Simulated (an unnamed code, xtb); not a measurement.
Relative energy of two structures of C4H5AlN2

We compare a, a singlet given by its coordinates, with b, a singlet given by its coordinates. Both are isolated molecules in the gas phase, relaxed with r2SCAN-D4/def2-SVP.

a (Å):

```xyz
12

C    -3.2607    0.3411   -0.5352
C     0.2091    0.1965   -0.7406
C    -0.1114    1.5154   -1.0888
C     0.1422   -0.2217    0.6236
Al   -1.8005    0.4848   -1.7967
N    -0.7923    2.3620   -1.5792
N     0.0575   -0.6016    1.7227
H    -4.1289    0.9458   -0.8473
H    -2.9616    0.6823    0.4697
H    -3.6081   -0.7013   -0.4373
H    -1.5927    0.0307   -3.2901
H     0.9617   -0.2974   -1.3716
```

Close contacts (Å): C1–Al5 1.93, C2–C3 1.40, C2–C4 1.43, C2–Al5 2.29, C3–Al5 2.10, C3–N6 1.19, C4–N7 1.17, Al5–N6 2.14, C1–H8 1.10, C1–H9 1.10, C1–H10 1.10, C2–H12 1.10, Al5–H11 1.57.

b (Å):

```xyz
12

C    -0.3256    0.6815    1.9670
C    -1.6026    0.0978    1.8592
C    -0.6154    0.3596   -1.3751
C    -0.3466   -1.0012   -0.9789
Al   -1.1823    1.3897    0.2275
N     0.5423    1.3889    1.5590
N    -0.1673   -2.0755   -0.5610
H    -2.3327    0.4110    2.6164
H    -1.5953   -0.9793    1.6394
H    -1.8627    2.8075    0.2523
H     0.2880    0.8164   -1.8157
H    -1.4030    0.3817   -2.1488
```

Close contacts (Å): C1–C2 1.41, C1–Al5 2.06, C1–N6 1.19, C2–Al5 2.12, C3–C4 1.44, C3–Al5 1.99, C4–N7 1.17, Al5–N6 2.18, C2–H8 1.10, C2–H9 1.10, C3–H11 1.10, C3–H12 1.10, Al5–H10 1.57.

Task: Estimate E(b) − E(a) at the level CCSD(T)/def2-SVP + ΔMP2/def2-TZVPP.

Result: Calculated at CCSD(T)/def2-SVP + ΔMP2/def2-TZVPP: E(b) − E(a) = −6.7 kcal/mol, so structure b lies lower.

The same difference at several levels:

```csv
level,geometry,E(b) − E(a) (kcal/mol),departure from the last row (kcal/mol),"job, with rough time for the two"
r2SCAN-D4/def2-SVP,r2SCAN-D4/def2-SVP,−6.4,+0.3,"optimisation, 4.6 min"
HF/def2-SVP,r2SCAN-D4/def2-SVP,−7.1,−0.4,part of the CCSD(T) run
MP2/def2-SVP,r2SCAN-D4/def2-SVP,−5.7,+1.0,part of the CCSD(T) run
CCSD(T)/def2-SVP,r2SCAN-D4/def2-SVP,−5.9,+0.8,single point
CCSD(T)/def2-SVP + ΔMP2/def2-TZVPP,r2SCAN-D4/def2-SVP,−6.7,,"single point, 66 s"
```

The levels shown agree on the order. The largest departure from CCSD(T)/def2-SVP + ΔMP2/def2-TZVPP is that of MP2/def2-SVP, 1.0 kcal/mol. A small imaginary or near-zero mode remains, so no thermal terms are given. Levels run at GFN2-xTB geometries aren't shown. The last row adds to CCSD(T) the change of the MP2 difference between the two basis sets, here −0.8 kcal/mol.

The correlated steps freeze 11 core orbitals. Programs: unnamed code, xtb 6.7.1; the last row on 2 threads of Intel(R) Xeon(R) Platinum 8375C CPU @ 2.90GHz (Ice Lake) on a shared host.

Wall-clock times with 12 atoms in the input: unnamed code (10 runs), 0.34 s to 2.8 min each. They ran on 2 threads of Intel Xeon Platinum 8375C (Ice Lake). The machines were shared, and the unnamed code was a development build.
